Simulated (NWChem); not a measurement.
```tsv
	SMILES	formula	geometry optimised at
A	FC1(CC=C1)F	C4H4F2	B3LYP/6-31G* (spherical d)
B	C1=CCN=C1	C4H5N	PBE0/def2-SVP
C	FC(C#CC)F	C4H4F2	B3LYP/6-31G* (spherical d)
D	C#C/C=N/C	C4H5N	PBE0/def2-SVP
```

**Question.** Rank by dipole moment, lowest first, as NWChem gives it at r2SCAN/def2-TZVP. Flexible species stand in one conformer each, which need not be the lowest.

**Answer.** D (1.34 D), B (2.08 D), A (2.51 D), C (3.13 D)
